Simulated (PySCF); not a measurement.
Al2(mu-Cl)2(Me)4 (C4H12Al2Cl2), SMILES [CH3][Al]([CH3])[Cl].[CH3][Al]([CH3])[Cl] (of the two monomers; the molecule is their bridged dimer), neutral, multiplicity 1. Atoms are numbered in the order given.

```xyz
20

Al     1.6500     0.0000     0.0014
Al    -1.6500     0.0000     0.0014
Cl     0.0000    -1.6460    -0.0088
C      2.4796     0.0000     1.7603
H      3.1191     0.8876     1.8997
H      1.7299     0.0000     2.5673
H      3.1191    -0.8876     1.8997
C      2.5027     0.0000    -1.7464
H      3.1441     0.8876    -1.8773
H      3.1441    -0.8876    -1.8773
H      1.7637     0.0000    -2.5632
Cl     0.0000     1.6460    -0.0088
C     -2.4796     0.0000     1.7603
H     -3.1191     0.8876     1.8997
H     -3.1191    -0.8876     1.8997
H     -1.7299     0.0000     2.5673
C     -2.5027     0.0000    -1.7464
H     -3.1441     0.8876    -1.8773
H     -1.7637     0.0000    -2.5632
H     -3.1441    -0.8876    -1.8773
```

Geometry: PBE0-D3(BJ)/def2-SVP. The isomer is the one that the SMILES or the coordinates give; other isomers of the formula were not compared.

The numbers are results of M06-2X/def2-SVP (PySCF), not measurements.

ESP charges are fitted to the potential on shells at 1.4 to 2.0 van der Waals radii. Atomic charges (e):

```tsv
atom	meta-Löwdin	ESP fit	Mulliken	Löwdin
Al1	0.78	0.86	0.76	[?]
Al2	0.78	0.86	0.76	[?]
Cl3	-0.25	-0.28	-0.34	[?]
C4	-0.60	-0.78	-0.42	[?]
H5	0.11	0.17	0.07	[?]
H6	0.11	0.15	0.07	[?]
H7	0.11	0.17	0.07	[?]
C8	-0.60	-0.78	-0.42	[?]
H9	0.11	0.17	0.07	[?]
H10	0.11	0.17	0.07	[?]
H11	0.11	0.14	0.07	[?]
Cl12	-0.25	-0.28	-0.34	[?]
C13	-0.60	-0.78	-0.42	[?]
H14	0.11	0.17	0.07	[?]
H15	0.11	0.17	0.07	[?]
H16	0.11	0.15	0.07	[?]
C17	-0.60	-0.78	-0.42	[?]
H18	0.11	0.17	0.07	[?]
H19	0.11	0.14	0.07	[?]
H20	0.11	0.17	0.07	[?]
```

Problem. Fill in the missing entries. (An estimate is asked for; the answer gives what the named calculation found.)

Solution. 
- Al1, Löwdin: 0.38
- Al2, Löwdin: 0.38
- Cl3, Löwdin: 0.03
- C4, Löwdin: -0.34
- H5, Löwdin: 0.04
- H6, Löwdin: 0.04
- H7, Löwdin: 0.04
- C8, Löwdin: -0.34
- H9, Löwdin: 0.04
- H10, Löwdin: 0.04
- H11, Löwdin: 0.04
- Cl12, Löwdin: 0.03
- C13, Löwdin: -0.34
- H14, Löwdin: 0.04
- H15, Löwdin: 0.04
- H16, Löwdin: 0.04
- C17, Löwdin: -0.34
- H18, Löwdin: 0.04
- H19, Löwdin: 0.04
- H20, Löwdin: 0.04
